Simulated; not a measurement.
Reaction (substitution at a C–N bond): `CN[SiH](Cl)Cl` + `[CH3][Al]([OH])[OH]` → `C[O][Al]([CH3])[OH]` + `N[SiH](Cl)Cl`

Calculated with an electronic-structure code (gas phase, PBE0-D4/def2-TZVP geometries, no zero-point term in ΔE). CBS: MP2 limit from def2 TZ/QZ plus the TZ coupled-cluster correction, frozen cores. DFT in def2-TZVPP. Each species was taken in one conformer, which may not be the lowest.

`CN[SiH](Cl)Cl`:

Z-matrix (Å, degrees):
```
C
N 1 1.450
H 1 1.093 2 110.6
H 1 1.096 2 113.0 3 122.1
H 1 1.093 2 109.6 3 -118.0
Si 2 1.689 1 123.0 3 147.7
H 2 1.008 1 114.5 3 -56.1
Cl 6 2.041 2 107.4 1 -174.8
Cl 6 2.058 2 114.3 1 65.6
H 6 1.474 2 110.8 1 -53.4
```

`[CH3][Al]([OH])[OH]`:

```xyz
9

C     0.396   -1.326    0.622
Al   -0.116    0.360   -0.174
O     1.075    1.552   -0.389
O    -1.733    0.600   -0.630
H     0.750   -1.182    1.647
H    -0.439   -2.029    0.648
H     1.217   -1.788    0.067
H     0.933    2.417   -0.766
H    -2.084    1.395   -1.025
```

`C[O][Al]([CH3])[OH]`:

Cartesian coordinates in Å:
```
C -1.625 1.264 -0.294
O -0.694 0.483 -0.978
Al 0.595 -0.505 -0.510
C 1.097 -0.778 1.342
O 1.467 -1.276 -1.741
H -2.643 0.926 -0.516
H -1.492 1.230 0.796
H -1.547 2.311 -0.607
H 0.268 -1.191 1.924
H 1.942 -1.464 1.427
H 1.381 0.164 1.821
H 1.249 -1.164 -2.665
```

`N[SiH](Cl)Cl`:

Z-matrix (Å, degrees):
```
Si
Cl 1 2.041
Cl 1 2.056 2 107.0
N 1 1.692 2 107.5 3 124.1
H 1 1.472 2 110.9 3 -115.5
H 4 1.007 1 120.6 2 -43.0
H 4 1.008 1 120.1 2 169.5
```

```json
{"level": "r2SCAN", "ΔE (kJ/mol)": "20.0"}
{"level": "HF/CBS(def2)", "ΔE (kJ/mol)": "13.1"}
{"level": "MP2/CBS(def2)", "ΔE (kJ/mol)": "28.8"}
{"level": "CCSD/CBS(def2)", "ΔE (kJ/mol)": "23.9"}
```

What does CCSD(T)/CBS give? (Estimate.)

Computed: +24.8 kJ/mol. The listed levels differ from it by -4.8, -11.7, 4.0, -0.9 kJ/mol.

Largest T1 diagnostic among the species: 0.012.

In def2-TZVPP, CCSD(T) changes the Hartree–Fock value by +9.9 kJ/mol (the triples alone add +1.0 kJ/mol) and MP2 changes it by +13.8 kJ/mol. At CCSD(T), def2-SVP lies −6.8 kJ/mol from the extrapolated value and def2-TZVPP −1.7 kJ/mol. Leaving LDA and LC-ωPBE aside and taking each functional with its dispersion term where it has one, the values, not all of them listed here, spread over 5.5 kJ/mol, from B97M-V to revPBE-D4.

CCSD(T)/CBS has its own doubt, a few kJ/mol and more with outer-core shells, so smaller differences from it don't rank the levels.

Wall-clock times of runs on species here (7 to 12 atoms): revPBE-D4/def2-TZVPP single point (4 runs), 1.1 to 1.8 s each; PBE-D4/def2-TZVPP single point (4 runs), 1.4 to 2.3 s each; PBE0-D4/def2-TZVPP single point (4 runs), 1.5 to 2.9 s each; B97M-V/def2-TZVPP single point (4 runs), 5.5 to 8 s each; PBE0-D4/def2-TZVP relaxation (4 runs), 9 to 68 s each; PBE0-D4/def2-TZVP vibrational analysis (4 runs), 60 s to 2.3 min each. They ran on 2 to 4 threads of various AMD EPYC, Arm Neoverse and Intel Xeon processors. The hosts were shared, so the times are rough. The program was a development build.
